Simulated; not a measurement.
`NC(O)(F)[SiH2]O` and `O[SiH2]C(O)(F)F` differ in one atom or group.

PBE0-D4/def2-TZVP geometries, multiplicity 1. Each molecule was computed in one conformer, which needn't be the lowest.

```
                               property  `NC(O)(F)[SiH2]O`
HOMO–LUMO gap (ωB97M-V/def2-TZVPP) / eV              11.50
  HOMO energy (ωB97M-V/def2-TZVPP) / eV              -9.95
     HOMO energy (PBE0/def2-TZVPP) / eV              -7.59
  HOMO–LUMO gap (B3LYP/def2-TZVPP) / eV               7.03
    HOMO–LUMO gap (PBE/def2-TZVPP) / eV               5.17
      HOMO energy (PBE/def2-TZVPP) / eV              -6.09
```

What does the change do to each property? (Estimate.)

The calculation gave: 
```csv
property,`O[SiH2]C(O)(F)F`,shift
HOMO–LUMO gap (ωB97M-V/def2-TZVPP) / eV,12.86,1.36
HOMO energy (ωB97M-V/def2-TZVPP) / eV,-11.20,-1.25
HOMO energy (PBE0/def2-TZVPP) / eV,-8.88,-1.29
HOMO–LUMO gap (B3LYP/def2-TZVPP) / eV,8.39,1.36
HOMO–LUMO gap (PBE/def2-TZVPP) / eV,6.41,1.24
HOMO energy (PBE/def2-TZVPP) / eV,-7.32,-1.23
```

B3LYP here is the variant with VWN-RPA as its local correlation; programs differ in this.

Positive LUMOs are unbound, so they and the gaps depend on the basis.

Wall-clock times of runs on species here (10 to 12 atoms): PBE0-D4/def2-TZVPP single point (2 runs), 2.9 to 8 s each; PBE0-D4/def2-TZVP vibrational analysis, 2.2 min. They ran on 4 threads of Arm Neoverse V2 or Intel Xeon at 2.5 GHz. The hosts were shared, so the times are rough. The program was a development build.
